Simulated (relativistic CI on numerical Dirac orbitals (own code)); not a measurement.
## Calculated levels, Mt37+

Method of calculation: Dirac-Coulomb-Breit CI, orbitals from a KLI potential per configuration, model QED, unscaled Slater integrals (own radial code, finite nucleus).

Configurations in the expansion (outside the closed core [Kr] 4d10 4f14): 5s²5p⁶5d⁴, 5s²5p⁶5d³5f, 5s²5p⁵5d⁵, 5s²5p⁶5d³5g, 5s²5p⁶5d³6s, 5s5p⁶5d⁵, 5s²5p⁶5d²5f6s, 5s²5p⁶5d³6p, 5s5p⁶5d⁴5f, 5s²5p⁶5d²6s6p, 5s²5p⁶5d³6d, 5s²5p⁶5d²6s², 5s²5p⁶5d5f6s², 5s²5p⁶5d5g6s², 5s²5p⁶5d6s²6p, 5p⁶5d⁶, 5p⁵5d⁷. Double excitations out of closed p, d and f shells are left out; levels of such configurations are missing from the list, as are those of other unlisted configurations, and high levels can miss mixing partners.

The lowest level is 5s²5p⁶5d⁴ ³P0, with 61 % of that term; Hund's rules for 5s²5p⁶5d⁴ give ⁵D with J = 0, of which the calculation keeps J, while another term leads.

| No. | Configuration | Term | J | E (cm⁻¹) | % | Next component (%) | Lifetime (s) |
| --- | --- | --- | --- | --- | --- | --- | --- |
| 1 | 5s²5p⁶5d⁴ | ³P | 0 | 0 | 61 | 24 ⁵D |  |
| 2 | 5s²5p⁶5d⁴ | ⁵D | 1 | 245346 | 55 | 45 ³P | 2.88e-06 |
| 3 | 5s²5p⁶5d⁴ | ³F | 4 | 280121 | 27 | 26 ¹G |  |
| 4 | 5s²5p⁶5d⁴ | ⁵D | 2 | 287385 | 27 | 20 ¹D | 4.29e-04 |
| 5 | 5s²5p⁶5d⁴ | ³F | 3 | 295393 | 31 | 20 ³G | 3.29e-02 |
| 6 | 5s²5p⁶5d⁴ | ⁵D | 2 | 513795 | 59 | 14 ³P | 1.72e-06 |
| 7 | 5s²5p⁶5d⁴ | ⁵D | 0 | 514167 | 67 | 24 ¹S | 1.28e-06 |
| 8 | 5s²5p⁶5d⁴ | ³H | 4 | 524758 | 40 | 33 ⁵D | 2.85e-06 |
| 9 | 5s²5p⁶5d⁴ | ⁵D | 3 | 527690 | 48 | 28 ³G | 2.87e-06 |
| 10 | 5s²5p⁶5d⁴ | ³H | 5 | 540255 | 66 | 34 ³G | 5.84e-06 |
| 11 | 5s²5p⁶5d⁴ | ¹I | 6 | 550475 | 56 | 44 ³H | 3.17e-03 |
| 12 | 5s²5p⁶5d⁴ | ³D | 1 | 550901 | 45 | 38 ³P | 3.13e-06 |
| 13 | 5s²5p⁶5d⁴ | ³F | 3 | 558668 | 45 | 22 ³G | 4.53e-06 |
| 14 | 5s²5p⁶5d⁴ | ³G | 4 | 563510 | 52 | 41 ¹G | 1.42e-05 |
| 15 | 5s²5p⁶5d⁴ | ³F | 2 | 566058 | 34 | 29 ³P | 9.33e-06 |
| 16 | 5s²5p⁶5d⁴ | ³F | 2 | 599266 | 54 | 28 ³P | 2.64e-06 |
| 17 | 5s²5p⁶5d⁴ | ³F | 4 | 612611 | 64 | 30 ¹G | 9.46e-06 |
| 18 | 5s²5p⁶5d⁴ | ¹D | 2 | 645633 | 50 | 25 ³P | 4.00e-05 |
| 19 | 5s²5p⁶5d⁴ | ¹S | 0 | 690407 | 54 | 46 ³P | 9.31e-06 |
| 20 | 5s²5p⁶5d⁴ | ⁵D | 4 | 794135 | 42 | 23 ³H | 1.42e-06 |
| 21 | 5s²5p⁶5d⁴ | ³F | 3 | 796219 | 40 | 35 ⁵D | 1.27e-06 |
| 22 | 5s²5p⁶5d⁴ | ³D | 1 | 808923 | 44 | 30 ³P | 1.05e-06 |
| 23 | 5s²5p⁶5d⁴ | ³G | 5 | 816072 | 66 | 34 ³H | 2.53e-06 |
| 24 | 5s²5p⁶5d⁴ | ³H | 6 | 819229 | 56 | 44 ¹I | 3.06e-06 |
| 25 | 5s²5p⁶5d⁴ | ³F | 2 | 834568 | 45 | 36 ³P | 1.65e-06 |
| 26 | 5s²5p⁶5d⁴ | ³D | 3 | 840489 | 37 | 29 ¹F | 2.18e-06 |
| 27 | 5s²5p⁶5d⁴ | ¹S | 0 | 858029 | 68 | 27 ³P | 2.78e-06 |
| 28 | 5s²5p⁶5d⁴ | ³P | 1 | 876628 | 87 | 10 ³D | 1.83e-06 |
| 29 | 5s²5p⁶5d⁴ | ³F | 3 | 878520 | 63 | 33 ¹F | 2.52e-06 |
| 30 | 5s²5p⁶5d⁴ | ¹G | 4 | 881629 | 62 | 25 ³F | 2.41e-06 |

Energies count from the lowest computed level; lifetimes are radiative, by E1, M1, E2, M2, E3 decay to levels of this space only; some are left blank where a channel outside the calculation adds to the decay or the decay crosses a small, uncertain gap.

The mean weight of the leading LS term, summed over parents, in these 30 levels is 51 %, and that of the leading jj configuration (from the same eigenvectors) 99 %, so jj coupling describes them better and the LS labels are nominal.

At this charge energies of transitions that change n are usually good to better than 1 %, and those within a shell (Δn = 0) to a few per cent. Terms inside the open d or f shell come out 10 to 20 % too wide with unscaled integrals.

LS names give the leading component of a level, which can be under half, so a name can repeat, a term be missing and a line seem to break the LS rules.

Timing: the run behind this took 2.4 s on one thread of Intel Xeon Platinum 8488C (Sapphire Rapids). The host was shared, so the time is rough.
